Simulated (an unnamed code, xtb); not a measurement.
# Ligand exchange: KBr + CHClF2 → KF + CHBrClF

Species: KBr, singlet; CHClF2 (difluorochloromethane) `FC(F)Cl`, singlet; KF, singlet; CHBrClF (bromochlorofluoromethane) `FC(Cl)Br`, singlet. The partners trade Br for F: K–Br and C–F bonds give way to K–F and C–Br.

Shapes, held fixed at every level: PBE0-D4/def2-TZVP. Programs: unnamed code, xtb 6.7.1. The zero-point and thermal change to 298 K, harmonic and unscaled (PBE0-D4/def2-TZVP), is -4.4 kJ/mol.

```json
{"level": "GFN2-xTB", "kind": "semi-empirical", "ΔH(298 K) (kJ/mol)": "+96.8", "less CCSD(T)/def2-TZVPP": "-29.3"}
{"level": "HF/def2-SVP", "kind": "Hartree–Fock", "ΔH(298 K) (kJ/mol)": "+202.4", "less CCSD(T)/def2-TZVPP": "+76.3"}
{"level": "BHLYP-D4/def2-TZVPP", "kind": "global hybrid", "ΔH(298 K) (kJ/mol)": "+135.4", "less CCSD(T)/def2-TZVPP": "+9.3"}
{"level": "PBE0-D4/def2-TZVPP", "kind": "global hybrid", "ΔH(298 K) (kJ/mol)": "+121.9", "less CCSD(T)/def2-TZVPP": "-4.2"}
{"level": "wB97M-V/def2-TZVPP", "kind": "range-separated hybrid", "ΔH(298 K) (kJ/mol)": "+124.4", "less CCSD(T)/def2-TZVPP": "-1.7"}
{"level": "wB97X-V/def2-TZVPP", "kind": "range-separated hybrid", "ΔH(298 K) (kJ/mol)": "+124.4", "less CCSD(T)/def2-TZVPP": "-1.7"}
{"level": "CCSD/def2-SVP", "kind": "coupled cluster or CI", "ΔH(298 K) (kJ/mol)": "+163.8", "less CCSD(T)/def2-TZVPP": "+37.7"}
{"level": "CCSD(T)/def2-TZVPP", "kind": "coupled cluster or CI", "ΔH(298 K) (kJ/mol)": "+126.1", "less CCSD(T)/def2-TZVPP": "0.0"}
```

The highest level, CCSD(T)/def2-TZVPP, gives ΔH(298 K) = +126.1 kJ/mol; the levels span +96.8 to +202.4. The column of differences is taken from that level and isn't an error. No measured value is set beside it here. Relativity is left out for Br unless named. Correlated rows may include outer-core shells of Br, K, which these sets cover unevenly.

Time and hardware: various Arm Neoverse and Intel Xeon processors (where recorded). PBE0-D4/def2-TZVP vibrational analysis in the unnamed code (4 runs, 2 to 5 atoms), 3.5 to 66 s each on 2 threads. Each time covers all that its run computed. Some hosts were shared with other jobs. The unnamed code was a development build.
